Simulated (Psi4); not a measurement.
Cl2Te (SMILES Cl[Te]Cl), singlet, at a GFN2-xTB geometry (core potentials on Te). Base run: Psi4 with B3LYP/def2-TZVPD.

The Psi4 input:
```
memory 2 GB

molecule {
0 1
Te   -0.01170558    0.01195986    0.61430806
Cl    1.11463884    1.32379797   -0.94476070
Cl   -1.07883353   -1.36038108   -0.93429926
}

set {
  basis def2-tzvpd
}

energy('b3lyp')
print_variables()
```

The base run was repeated with changes; each row names its change, and settings that it needs were set with it.

```csv
change,ΔE vs base (mEh),basis functions,orbitals kept,dipole (D),SCF cycles
base,0.000,151,151,2.00,10
puream = off,___,___,___,___,10
s_tolerance = 1e-5 (with s_orthogonalization canonical),0.000,151,151,2.00,10
s_tolerance = 1e-4 (with s_orthogonalization canonical),0.000,151,151,2.00,10
s_tolerance = 1e-2 (with s_orthogonalization canonical),___,151,___,___,11
s_orthogonalization = symmetric,0.000,151,151,2.00,10
s_orthogonalization = partialcholesky,0.000,151,151,2.00,10
s_tolerance = 1e-3 (with s_orthogonalization canonical),0.000,151,151,2.00,10
s_tolerance = 1e-6 (with s_orthogonalization canonical),0.000,151,151,2.00,10
```

Task: Fill in the missing entries.

Result: 
- puream = off, ΔE vs base (mEh): -3.461
- puream = off, basis functions: 173
- puream = off, orbitals kept: 173
- puream = off, dipole (D): 1.99
- s_tolerance = 1e-2 (with s_orthogonalization canonical), ΔE vs base (mEh): 691.4
- s_tolerance = 1e-2 (with s_orthogonalization canonical), orbitals kept: 146
- s_tolerance = 1e-2 (with s_orthogonalization canonical), dipole (D): 1.84
